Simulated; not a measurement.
Values are calculated unless marked as measured or tabulated.
Polarisability of neutral tungsten, [Xe] 4f14 5d4 6s2, at imaginary frequency. Code: a radial shooting solver on a logarithmic mesh with Libxc functionals. Model: scalar-relativistic Kohn-Sham, LB94 model potential, spin-polarised, spherical densities, finite nucleus; open shells are filled with parallel spins first (spin-orbit coupling, left out, can overturn this in heavy ions); Fermi nuclear charge, rms radius 5.3658 fm. Response by self-consistent Sternheimer equations with the Hartree and adiabatic LDA kernel, the relativistic mass of each level held fixed and spin-orbit coupling left out.

w (hartree)  alpha1(iw) (bohr^3)
0.00266                    54.81
0.0143                     54.61
0.0360                     53.56
0.0697                     50.48
0.118                      44.27
0.186                      35.30
0.280                      25.70
0.413                      17.54
0.605                      11.45
0.892                      7.194
1.35                       4.292
2.12                       2.351
3.59                       1.117
6.94                      0.4237
17.5                      0.1029

Static values: alpha1 = 54.81 bohr^3 (8.122 angstrom^3; uncoupled 110.8). C6 = 623.6, triple-dipole C9 = 23830 atomic units. One-pole (London) frequency 4 C6 / (3 alpha1^2) = 0.277 hartree, against 0.317 for minus the highest occupied eigenvalue. Recommended static value: 68 bohr^3 (Schwerdtfeger and Nagle, 2023 table).

Cost: the calculation behind this took 1.6 s on one thread (processor not recorded).
